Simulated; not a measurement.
Values are calculated unless marked as measured or tabulated.
Species: O. Configuration: [He] 2s2 2p3.5 3s0.5 (fractional occupations, a model configuration).

Code: a radial shooting solver on a logarithmic mesh with Libxc functionals. Model: scalar-relativistic Kohn-Sham, exchange-only B88, spin-polarised, spherical densities, finite nucleus; open shells are filled with parallel spins first; Fermi nuclear charge, rms radius 2.6991 fm.

Energy parts (eV):
total: -2033.973
kinetic: 2036.838
electron-nucleus: -4805.293
Hartree: 953.728
exchange: -219.246

Orbitals (lengths in bohr, moments of r in powers of bohr; r(max) is where P^2 peaks; r(90%) holds 90 % of the orbital's charge):
orbital  occ.  eigenvalue (eV)  r(max)   <1/r>    <r^2>  r(90%)
1s up       1        -520.4642  0.1292   7.628  0.05399   0.358
1s down     1        -518.6197  0.1290   7.648  0.05355   0.357
2s up       1         -29.4542  0.8570   1.324    1.471    1.76
2s down     1         -24.3039  0.8734   1.275    1.597    1.84
2p up       3         -14.4389  0.7872   1.178    1.742    1.99
2p down   0.5          -9.4413  0.8223   1.101    2.154    2.24
3s up     0.5          -1.5442   4.645  0.2275    38.89    8.95

The highest occupied level is 3s up at -1.544 eV. The density falls to 0.001 e/bohr^3 at r = 3.36 bohr. Summed over all electrons, <r^2> = 28.92 bohr^2, which gives a Langevin (diamagnetic) susceptibility term of -22.9 x 10^-6 cm^3/mol.

Run on one thread of a shared host, so times are rough (Arm Neoverse N1): 0.27 s of CPU time, 0.27 s wall, 42 iterations on 2309 mesh points.
